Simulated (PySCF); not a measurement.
The multiplicity was assumed; other spin states weren't computed. The geometry has D3h symmetry (within 0.05 Å) and had no frequency check at the DFT level, so a distortion to lower symmetry isn't ruled out.

```xyz
6

B      1.0913    -0.0008     0.0034
N      0.7596     1.3135     0.0028
B     -0.5450     0.9455    -0.0013
N     -1.5174     0.0010    -0.0046
B     -0.5463    -0.9447    -0.0020
N      0.7578    -1.3146     0.0019
```

Charge 0, multiplicity 1.

Q: Give the Mulliken and meta-Löwdin atomic charges from PBE-D3(BJ)/def2-SVP // PBE0-D3(BJ)/def2-SVP (PySCF 2.14.0).

A: 
| atom | Mulliken (e) | meta-Löwdin (e) |
|---|---|---|
| B1 | -0.05 | 0.34 |
| N2 | 0.05 | -0.34 |
| B3 | -0.05 | 0.34 |
| N4 | 0.05 | -0.34 |
| B5 | -0.05 | 0.34 |
| N6 | 0.05 | -0.34 |
